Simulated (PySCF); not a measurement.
C3H3ClF2. Atoms are numbered in the order given.

```xyz
9

F     -1.6378     0.2003     1.3939
C     -0.6303    -0.4381     0.7525
C     -0.6303    -0.4381    -0.7525
F     -1.6378     0.2003    -1.3939
C      0.3552     0.4091     0.0000
Cl     2.0779     0.0223     0.0000
H     -0.2738    -1.3308     1.2785
H     -0.2738    -1.3308    -1.2785
H      0.1372     1.4814     0.0000
```
Charge 0, spin multiplicity 1.

Coordinates come from a B3LYP-D3(BJ)/def2-SVP optimisation. The structure was generated by enumeration; whether it is a known compound was not checked.

Calculation: PBE/def2-TZVP run with PySCF.

ESP charges are fitted to the potential on shells at 1.4 to 2.0 van der Waals radii. Atomic charges (e):

| atom | meta-Löwdin | IAO | ESP fit |
|---|---|---|---|
| F1 | -0.26 | [?] | -0.13 |
| C2 | 0.15 | [?] | 0.03 |
| C3 | 0.15 | [?] | 0.03 |
| F4 | -0.26 | [?] | -0.13 |
| C5 | -0.14 | [?] | -0.24 |
| Cl6 | -0.07 | -0.05 | -0.08 |
| H7 | 0.13 | 0.16 | 0.14 |
| H8 | 0.13 | 0.16 | 0.14 |
| H9 | 0.16 | 0.19 | 0.24 |

Q: Some entries are withheld; supply them. (An estimate is asked for; the answer gives what the named calculation found.)

A: 
- F1, IAO: -0.27
- C2, IAO: 0.13
- C3, IAO: 0.13
- F4, IAO: -0.27
- C5, IAO: -0.19

Q: Give the Mayer and Wiberg (Löwdin basis) orders of the bonds. (Estimate from the structure and the level; the computed values follow.)

A: 
| bond | Mayer | Wiberg |
|---|---|---|
| F1–C2 | 1.11 | 1.73 |
| C2–C3 | 0.92 | 1.20 |
| C3–F4 | 1.11 | 1.73 |
| C2–C5 | 0.95 | 1.23 |
| C3–C5 | 0.95 | 1.23 |
| C5–Cl6 | 1.05 | 1.65 |
| C2–H7 | 0.94 | 0.84 |
| C3–H8 | 0.94 | 0.84 |
| C5–H9 | 0.93 | 0.83 |
